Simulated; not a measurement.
All-electron atom: the plutonium ion Pu3+ in [Xe] 4f14 5d10 5f5 6s1 6p6 7s1 (not the ground configuration). Method: Dirac Kohn-Sham, PBE, spin-unpolarised, spherical densities, point nucleus; open shells fill j = l - 1/2 first; computed with a radial shooting solver on a logarithmic mesh with Libxc functionals.

X-ray form factor f0, the Fourier transform of the density (f0(0) = 91):

sin(theta)/lambda (1/angstrom)  f0 (electrons)
0.05                                    89.961
0.1                                     87.152
0.15                                    83.260
0.2                                     78.924
0.25                                    74.553
0.3                                     70.366
0.4                                     62.886
0.5                                     56.634
0.6                                     51.356
0.8                                     42.874
1                                       36.436
1.25                                    30.237
1.5                                     25.282
2                                       18.341

The run behind this needed 0.22 s of wall time on one thread (processor not recorded).
